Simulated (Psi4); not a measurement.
## Extrapolating along a basis family

System: CH$_{3}$AlCl$_{2}$S (SMILES C[S][Al]([Cl])[Cl]), singlet, at a GFN2-xTB geometry (such geometries of metal compounds can be far from the true shape). Level: Psi4 with CAM-B3LYP/cc-pV(D+d)Z. Sums are taken with unrounded values, so a last digit can differ.

Input for Psi4:
```
memory 2 GB

molecule mol {
0 1
Al    0.104519    0.026222    0.421141
Cl    0.116506   -0.868303    2.237082
Cl    0.841457    1.891273    0.081478
S    -0.767268   -1.133380   -1.238524
C    -0.604802   -0.022376   -2.691693
H    -0.134179    0.914245   -2.407506
H    -1.600901    0.159012   -3.081632
H    -0.003941   -0.536291   -3.434676
}

set {
  basis cc-pv(d+d)z
  reference rks
}

energy('cam-b3lyp')
print_variables()
```

The same job in three bases:

| basis | X | SCF energy (Eh) |
|---|---|---|
| cc-pV(D+d)Z | 2 | -1601.142998 |
| cc-pV(T+d)Z | 3 | -1601.223143 |
| cc-pV(Q+d)Z | 4 | -1601.242911 |

**Question.** Estimate the basis-set limit.

**Answer.** For E(X) = E∞ + A exp(-bX) three points give E∞ = E3 - (E3 - E2)²/(E1 + E3 - 2 E2) = -1601.242911 - (-0.019769)²/(0.060376) = -1601.24938 Eh, so the largest basis still lies 6.5 mEh above this estimate. The second step gains 0.25 of the first. The exponential form is used since the steps shrink steadily here. These limits are estimates from the fitted forms, not computed values.
